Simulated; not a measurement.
All-electron atom: Pu I in [Rn] 5f6 7s2. All-electron calculation, scalar-relativistic Kohn-Sham, RPBE, spin-polarised, spherical densities, point nucleus; open shells are filled with parallel spins first (spin-orbit coupling, left out, can overturn this in heavy ions). Program: a radial shooting solver on a logarithmic mesh with Libxc functionals.

X-ray form factor f0, the Fourier transform of the density (f0(0) = 94):

sin(theta)/lambda (1/angstrom)  f0 (electrons)
0.05                                    92.323
0.1                                     88.459
0.15                                    83.922
0.2                                     79.260
0.25                                    74.681
0.3                                     70.348
0.4                                     62.764
0.5                                     56.535
0.6                                     51.290
0.8                                     42.828
1                                       36.384
1.25                                    30.167
1.5                                     25.190
2                                       18.206

The run behind this took 0.38 s on one thread of Arm Neoverse V2. The host was shared, so the time is rough.
